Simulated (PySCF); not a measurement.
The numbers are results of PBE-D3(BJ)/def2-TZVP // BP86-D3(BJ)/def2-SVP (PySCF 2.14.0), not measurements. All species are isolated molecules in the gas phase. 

Reference species: [Nb(Cl)5] (neutral, multiplicity 1).

```
Item                                     Value
-------------------------------------  -------
charge on the central atom (Mulliken)   1.11 e
coordination number                          5
HOMO–LUMO gap                          2.82 eV
```

Changed species: [Nb(Cl)2(CH3)3] (3 of 5 Cl replaced by CH3; the reference has 0 of 5 Cl replaced by CH3).

Question: What does the change do to the charge on the central atom (Mulliken), coordination number and HOMO–LUMO gap?

Answer: the charge on the central atom (Mulliken) falls by 0.10 e, to 1.01 e; the coordination number hardly moves; the HOMO–LUMO gap is nearly the same.
